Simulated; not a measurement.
Reactions of `C[NH][GaH2]`.

Computed with an electronic-structure code on PBE0-D4/def2-TZVP structures; ΔE is electronic, products minus reactants. CCSD(T)/CBS is the MP2 limit (def2-TZVPP, def2-QZVPP) plus CCSD(T) − MP2 in def2-TZVPP, frozen cores. This one scheme is used for every species. DFT in def2-TZVPP. Elements past krypton have def2 core potentials. For Ga, In, Sb, Se outer-core shells are correlated without core-valence functions, which leaves a few kJ/mol of doubt a bond. Scalar relativity is left out up to krypton. One conformer a species, not always the lowest. Close contacts that the SMILES don't draw, and that count in the energies: Ga···O 2.20 Å in `O[Si](O)(O)[O][GaH2]`.

| reaction | ωB97X-V (kJ/mol) | MP2/CBS(def2) (kJ/mol) | ωB97M-V (kJ/mol) | CCSD(T)/CBS(def2) (kJ/mol) |
| --- | --- | --- | --- | --- |
| `C[NH][GaH2]` + `[SiH3]SS` → `CSS[SiH3]` + `[NH2][GaH2]` | -43 | -52 | -45 | -46 |
| `C[NH][GaH2]` + `C[SeH]` → `C[Se][GaH2]` + CH₃NH₂ | -56 | -59 | -58 | -58 |
| `C[NH][GaH2]` + `C#[C][In]([F])[F]` → `C#[C][GaH2]` + `C[NH][In]([F])[F]` | 34 | 32 | 35 | 33 |
| `C[NH][GaH2]` + HCl → `[Cl][GaH2]` + CH₃NH₂ | -78 | -70 | -78 | -70 |
| `C[NH][GaH2]` + `[OH][SbH2]` → `[GaH2][O][SbH2]` + CH₃NH₂ | -25 | -22 | -23 | -21 |
| `C[NH][GaH2]` + `O[Si](O)(O)O` → `O[Si](O)(O)[O][GaH2]` + CH₃NH₂ | -43 | -37 | -42 | -38 |
| `C[NH][GaH2]` + `C#CCO` → `C#CCOC` + `[NH2][GaH2]` | 2 | 6 | 3 | 5 |
| `C[NH][GaH2]` + `CCCC=O` → `O=[CH][GaH2]` + `CCCNC` | 137 | 149 | 136 | 142 |
| `C[NH][GaH2]` + `C=N/C=C/CF` → `C[NH][GaH][CH2]F` + `C=CN=C` | 10 | 3 | 8 | 3 |
| `C[NH][GaH2]` + `C=CC(C)=O` → `C[C](=O)[GaH2]` + `C=CNC` | 102 | 114 | 101 | 111 |

Largest T1 diagnostic: 0.017, for `C[C](=O)[GaH2]`.

Wall-clock times of runs on species here (2 to 16 atoms): PBE0-D4/def2-TZVPP single point (27 runs), 0.2 to 14 s each on 2 to 4 threads, plus one NVIDIA H100 GPU for one of the runs; PBE0-D4/def2-TZVP vibrational analysis (25 runs), 1.5 s to 5.5 min each on 2 to 4 threads, plus one NVIDIA H100 GPU for one of the runs. They ran on various AMD EPYC, Arm Neoverse and Intel Xeon processors (where recorded). Some hosts and some GPUs were shared, and the program was a development build.
